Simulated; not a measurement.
Reactions of `FC(F)=CC=C(F)F`.

Computed with an electronic-structure code on PBE0-D4/def2-TZVP structures; ΔE is electronic, products minus reactants. CCSD(T)/CBS is the MP2 limit (def2-TZVPP, def2-QZVPP) plus CCSD(T) − MP2 in def2-TZVPP, frozen cores. This one scheme is used for every species, atoms too. For atomizations the MP2-based limit and the directly extrapolated one differ by several kJ/mol either way, and by 10 to 25 for some Ge, Se and Sn compounds, so smaller differences from it don't rank the levels. Double bonds are as drawn, so ΔE can hold a change between cis and trans. Open shells (•) are unrestricted, without spin–orbit coupling. Spin–orbit coupling would lower the free atoms: a little for C, F. Each species was taken in one conformer, which may not be the lowest.

```tsv
reaction	MP2/CBS(def2) (kcal/mol)	CCSD(T)/def2-SVP (kcal/mol)
`FC(F)=CC=C(F)F` + H₂ → `F/C=C\C=C(F)F` + H–F	-22.8	-16.1
`FC(F)=CC=C(F)F` + H–F → `FC=C(F)F` + `C=C(F)F`	27.5	21.5
`FC(F)=CC=C(F)F` → 4 C• + 4 F• + 2 H•	1095.2	1005.4
`FC(F)=CC=C(F)F` + `F/C=C/F` → `F/C=C(/F)C=C(F)F` + `C=C(F)F`	-1.7	-1.8
`FC(F)=CC=C(F)F` + H₂ → `C=C(F)F` + `C=C(F)F`	-8.6	-8.4
`FC(F)=CC=C(F)F` + H₂O → `OC=C(F)F` + `C=C(F)F`	22.7	17.7
```

(1) Give the CCSD(T)/CBS values in the same order. (Estimate.)

Largest T1 diagnostic: 0.013, for `F/C=C(/F)C=C(F)F`.

Answers

(1) Computed: -22.0, 24.1, 1048.9, -1.5, -10.1, 20.3 kcal/mol.

Wall times of runs on species here (2 to 10 atoms): CCSD(T)/def2-QZVPP single point (3 runs), 0.15 to 1.4 s each on 2 threads; PBE0-D4/def2-TZVP vibrational analysis (10 runs), 0.15 s to 3.6 min each on 2 to 8 threads. They ran on various Arm Neoverse and Intel Xeon processors (where recorded). Some hosts were shared with other jobs. The program was a development build.
